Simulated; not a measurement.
A set of 12 reactions (ligand exchange), with CCSD(T)/CBS values in kJ/mol:

```csv
reaction,ΔE
`C#C[SiH2]CCl` + H₂Te → `ClC[SiH2][TeH]` + `C#C`,-30.4
`C=NBC[SiH3]` + `NC[SeH]` → `NC[Se][SiH3]` + `C=NBC`,-64.4
`[CH3][Al]([OH])[AlH2]` + HBr → `[CH3][Al]([OH])[Br]` + `[AlH3]`,-173.9
`OC(=[Se])O[SiH3]` + `OBF` → `FBO[SiH3]` + `OC(O)=[Se]`,0.8
`O=C(O)O[SiH2][SiH3]` + H₂Se → `[SiH3][SiH2][SeH]` + `O=C(O)O`,15.6
`CN(C)[Si](O)(O)O` + `N[Si](O)(O)O` → `O[Si](O)(O)N[Si](O)(O)O` + `CNC`,-24.8
`C=[C]([AlH2])[SiH2]S` + `OCS` → `OCS[SiH2]S` + `C=[CH][AlH2]`,-46.1
`C#C[SiH2]P` + `N[SiH2]F` → `F[SiH2]NP` + `C#C[SiH3]`,44.5
`O[SiH2][GeH2][F]` + HI → `O[SiH2]I` + `[F][GeH3]`,-87.4
`O[SiH2][GeH2][F]` + `O[SiH2]S` → `O[SiH2]O[SiH2]S` + `[F][GeH3]`,-124.2
`[OH][GaH][GeH3]` + H₂Se → `[OH][GaH][SeH]` + GeH₄,-70.1
`C[NH][GeH]([F])[Cl]` + NH₃ → `[NH2][GeH]([F])[Cl]` + CH₃NH₂,3.1
```

Calculated with an electronic-structure code (gas phase, PBE0-D4/def2-TZVP geometries, no zero-point term in ΔE). CCSD(T)/CBS adds triple-zeta CCSD(T) − MP2 to the extrapolated MP2 energy (def2 sets, frozen cores). This one scheme is used for every species. Functionals use def2-TZVPP. B3LYP here is the variant with VWN-RPA as its local correlation; programs differ in this. Elements past krypton have def2 core potentials. For Br, Ga, Ge, I, Se, Te outer-core shells are correlated without core-valence functions, which leaves a few kJ/mol of doubt a bond. Scalar relativity is left out up to krypton. Each species was taken in one conformer, which may not be the lowest. Close contacts that the SMILES don't draw, and that count in the energies: S···Al 2.57 Å in `C=[C]([AlH2])[SiH2]S`.

(1) Give the mean, mean absolute and largest difference (level minus CCSD(T)/CBS, kJ/mol) for: PBE-D4, r2SCAN-D4, B3LYP-D4, ωB97X-V, ωB97M-V, B2PLYP, r2SCAN, PBE0, B3LYP, HF/def2-TZVPP, SCS-MP2/def2-TZVPP, HF/def2-QZVPP, HF/CBS(def2), MP2/CBS(def2). (Estimate.)

The largest T1 diagnostic in the set is 0.016, for `OC(=[Se])O[SiH3]` (customary mark 0.02).

CCSD(T)/CBS is a level of theory with its own doubt, and the functionals carry their triple-zeta basis error, so these figures describe this set and don't rank the functionals.

Answers

(1) The calculation gave: 
```csv
level,mean,mean absolute,largest
PBE-D4,5.3,7.9,24.9
r2SCAN-D4,0.9,3.0,6.4
B3LYP-D4,0.9,2.9,7.7
ωB97X-V,0.7,2.5,6.0
ωB97M-V,-0.2,3.0,-9.6
B2PLYP,-0.6,2.7,7.5
r2SCAN,0.8,3.2,7.7
PBE0,2.1,6.0,17.6
B3LYP,0.8,4.7,9.1
HF/def2-TZVPP,-8.3,12.1,-23.1
SCS-MP2/def2-TZVPP,-2.0,4.6,-10.9
HF/def2-QZVPP,-8.5,12.8,-26.2
HF/CBS(def2),-8.5,12.9,-26.6
MP2/CBS(def2),-4.0,5.0,-14.7
```

Wall times of runs on species here (2 to 16 atoms): PBE-D4/def2-TZVPP single point (45 runs), 0.3 to 13 s each on 2 to 4 threads, plus one NVIDIA H100 GPU for 3 of the runs; wB97X-V/def2-TZVPP single point (45 runs), 0.75 to 16 s each on 2 to 4 threads, plus one NVIDIA H100 GPU for 3 of the runs; wB97M-V/def2-TZVPP single point (45 runs), 0.95 to 23 s each on 2 to 4 threads, plus one NVIDIA H100 GPU for 3 of the runs; PBE0-D4/def2-TZVP vibrational analysis (39 runs), 1.5 s to 5.7 min each on 2 to 4 threads, plus one NVIDIA H100 GPU for 3 of the runs. They ran on various AMD EPYC, Arm Neoverse and Intel Xeon processors (where recorded). Some hosts and some GPUs were shared, and the program was a development build.
